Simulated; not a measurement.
Reactions of `FC(F)OC(F)(F)F`.

Gas-phase electronic energies from the program, PBE0-D4/def2-TZVP geometries. CCSD(T)/CBS is the MP2 limit (def2-TZVPP, def2-QZVPP) plus CCSD(T) − MP2 in def2-TZVPP, frozen cores. This one scheme is used for every species. Functionals use def2-TZVPP. Elements past krypton have def2 core potentials. For Sn outer-core shells are correlated without core-valence functions, which leaves a few kJ/mol of doubt a bond. One conformer a species, not always the lowest.

```csv
reaction,ωB97X-V (kJ/mol)
`FC(F)OC(F)(F)F` + `C[SiH2]O` → `C[SiH2]OC(F)(F)F` + `OC(F)F`,-42
`FC(F)OC(F)(F)F` + `O[SiH3]` → `FC(F)O[SiH3]` + `OC(F)(F)F`,-32
`FC(F)OC(F)(F)F` + `[OH][SnH]([F])[F]` → `[F][SnH]([F])[O]C(F)(F)F` + `OC(F)F`,-34
`FC(F)OC(F)(F)F` + `OCF` → `FCOC(F)F` + `OC(F)(F)F`,-25
```

Give the CCSD(T)/CBS values in the same order. (Best estimate.)

The calculation gave: -41, -32, -34, -26 kJ/mol.

Largest T1 diagnostic: 0.015, for `[OH][SnH]([F])[F]`.

Wall times of runs on species here: PBE0-D4/def2-TZVP vibrational analysis (8 runs), 22 s to 3.5 min each. They ran on 2 to 4 threads of Arm Neoverse V2 or Intel Xeon at 2.5 GHz (where recorded). Some shared hosts; development build.
